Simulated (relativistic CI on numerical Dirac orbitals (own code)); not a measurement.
# Electric-dipole lines of Bh XXXIX

Method of calculation: Dirac-Coulomb-Breit CI, separate exchange-only KLI orbitals for each configuration, model QED, unscaled Slater integrals (own radial code, finite nucleus).

Configuration list (outside the closed core [Kr] 4d10 4f14): 5s2 5p6 5d, 5s2 5p6 5f, 5s2 5p5 5d2, 5s2 5p6 5g, 5s2 5p5 5d 5f, 5s2 5p6 6s, 5s 5p6 5d2, 5s2 5p6 6p, 5s2 5p5 5d 5g, 5s 5p6 5d 5f, 5s2 5p6 6d, 5s2 5p5 5d 6s, 5p6 5d3, 5p5 5d4, 5p5 5d3 5f. Double excitations out of closed p, d and f shells are left out; levels of such configurations are missing from the list, as are those of other unlisted configurations, and high levels can miss mixing partners. These lack a partner that the ground configuration has and come out too high: 5s2 5p5 5d 5g, 5s2 5p5 5d 6s.

| λ vac (nm) | Lower | Upper | A (s⁻¹) | E lower (eV) | E upper (eV) |
| --- | --- | --- | --- | --- | --- |
| 2.7925 | 5s2 5p6 5d 2D_3/2 [1] | 5s2 5p5 5d 6s 2F°_5/2 [134] | 3.14e+12 | 0.000 | 443.986 |
| 2.8098 | 5s2 5p6 5d 2D_5/2 [2] | 5s2 5p5 5d 6s 2F°_7/2 [141] | 2.88e+12 | 31.411 | 472.666 |
| 3.4889 | 5s2 5p6 5d 2D_3/2 [1] | 5s2 5p5 5d2 2D°_3/2 [38] | 9.28e+12 | 0.000 | 355.372 |
| 3.5112 | 5s2 5p6 5d 2D_5/2 [2] | 5s2 5p5 5d2 2P°_3/2 [67] | 5.95e+12 | 31.411 | 384.526 |
| 3.5206 | 5s2 5p6 5d 2D_5/2 [2] | 5s2 5p5 5d2 2F°_7/2 [65] | 6.19e+12 | 31.411 | 383.581 |
| 3.5225 | 5s2 5p6 5d 2D_3/2 [1] | 5s2 5p5 5d2 2P°_1/2 [37] | 5.60e+12 | 0.000 | 351.980 |
| 3.5362 | 5s2 5p6 5d 2D_5/2 [2] | 5s2 5p5 5d2 2D°_5/2 [61] | 6.40e+12 | 31.411 | 382.023 |
| 3.6725 | 5s2 5p6 5d 2D_3/2 [1] | 5s2 5p5 5d2 4G°_5/2 [35] | 1.83e+12 | 0.000 | 337.600 |
| 4.1032 | 5s2 5p5 5d2 2H°_11/2 [13] | 5s 5p6 5d2 2G_9/2 [148] | 2.43e+12 | 181.949 | 484.110 |
| 4.1102 | 5s2 5p5 5d2 2G°_7/2 [6] | 5s 5p6 5d2 4F_5/2 [137] | 2.89e+12 | 151.017 | 452.666 |
| 4.1254 | 5s2 5p5 5d2 4G°_9/2 [9] | 5s 5p6 5d2 4F_7/2 [145] | 2.55e+12 | 178.385 | 478.921 |
| 5.3595 | 5s2 5p5 5d2 4F°_5/2 [5] | 5s2 5p5 5d 5f 2G_7/2 [59] | 1.41e+12 | 149.867 | 381.204 |
| 5.3655 | 5s2 5p6 5d 2D_3/2 [1] | 5s2 5p6 5f 2F°_5/2 [30] | 2.82e+12 | 0.000 | 231.077 |
| 5.3725 | 5s2 5p5 5d2 2G°_7/2 [6] | 5s2 5p5 5d 5f 2H_9/2 [60] | 1.65e+12 | 151.017 | 381.793 |
| 5.4071 | 5s2 5p5 5d2 4D°_3/2 [3] | 5s2 5p5 5d 5f 4F_5/2 [53] | 1.51e+12 | 146.779 | 376.079 |
| 5.4484 | 5s2 5p5 5d2 2H°_11/2 [13] | 5s2 5p5 5d 5f 4H_13/2 [95] | 2.10e+12 | 181.949 | 409.511 |
| 5.4492 | 5s2 5p5 5d2 2G°_9/2 [19] | 5s2 5p5 5d 5f 2H_11/2 [107] | 1.92e+12 | 188.538 | 416.067 |
| 5.4669 | 5s2 5p5 5d2 4D°_1/2 [4] | 5s2 5p5 5d 5f 4F_3/2 [52] | 1.56e+12 | 147.963 | 374.752 |
| 5.4776 | 5s2 5p5 5d2 4G°_9/2 [9] | 5s2 5p5 5d 5f 2H_11/2 [86] | 9.40e+11 | 178.385 | 404.731 |
| 5.8335 | 5s2 5p5 5d2 4F°_9/2 [26] | 5s2 5p5 5d 5f 2H_11/2 [119] | 1.95e+12 | 213.642 | 426.180 |
| 5.8523 | 5s2 5p5 5d2 4G°_11/2 [23] | 5s2 5p5 5d 5f 2I_13/2 [113] | 2.14e+12 | 209.646 | 421.500 |
| 5.9409 | 5s2 5p6 5d 2D_5/2 [2] | 5s2 5p6 5f 2F°_7/2 [33] | 1.99e+12 | 31.411 | 240.106 |
| 6.0172 | 5s2 5p6 5d 2D_5/2 [2] | 5s2 5p5 5d2 2D°_5/2 [32] | 2.06e+12 | 31.411 | 237.462 |
| 6.0173 | 5s2 5p6 5f 2F°_5/2 [30] | 5s2 5p5 5d 5f 2F_7/2 [126] | 2.40e+12 | 231.077 | 437.122 |
| 6.0531 | 5s2 5p6 5d 2D_3/2 [1] | 5s2 5p5 5d2 2P°_1/2 [22] | 1.93e+12 | 0.000 | 204.828 |
| 6.1198 | 5s2 5p6 5d 2D_5/2 [2] | 5s2 5p5 5d2 2P°_3/2 [31] | 1.71e+12 | 31.411 | 234.008 |
| 6.1446 | 5s2 5p5 5d2 4G°_9/2 [9] | 5s2 5p5 5d 5f 2H_11/2 [57] | 6.71e+11 | 178.385 | 380.161 |
| 6.1573 | 5s2 5p6 5f 2F°_7/2 [33] | 5s2 5p5 5d 5f 2G_9/2 [131] | 3.45e+12 | 240.106 | 441.467 |
| 6.2061 | 5s2 5p6 5d 2D_3/2 [1] | 5s2 5p5 5d2 2D°_3/2 [21] | 1.62e+12 | 0.000 | 199.778 |
| 6.3484 | 5s2 5p6 5d 2D_3/2 [1] | 5s2 5p5 5d2 2F°_5/2 [20] | 6.59e+11 | 0.000 | 195.299 |

Terms are leading LS components. Brackets give the number of a level in order of energy, since labels repeat. The list gives strong lines, with weight on those to low levels, without lines whose two gauges differ by over a factor of 2.5, among the lowest 200 of 1745 levels, so that lines to higher ones, which can be the strongest, are missing. Levels whose partners in the same complex of configurations lie outside the list can be far off, and so can their lines. Rates are taken at the computed energies, electric ones in the length gauge.

At this charge energies of transitions that change n are usually good to better than 1 %, and those within a shell (Δn = 0) to a few per cent.

(1) From the table, what is the radiative lifetime of 5s2 5p5 5d 6s 2F°_5/2?

## Answers

(1) The listed rates from this level add up to about 3.14e+12 s⁻¹, 100 % of its decay; with all channels τ = 3.18e-13 s.

LS names give the leading component of a level, which can be under half, so a name can repeat, a term be missing and a line seem to break the LS rules.

Time and hardware: the run behind this took 3 s of wall time on one thread of Arm Neoverse N1. The host was shared with other jobs, which can slow a run.
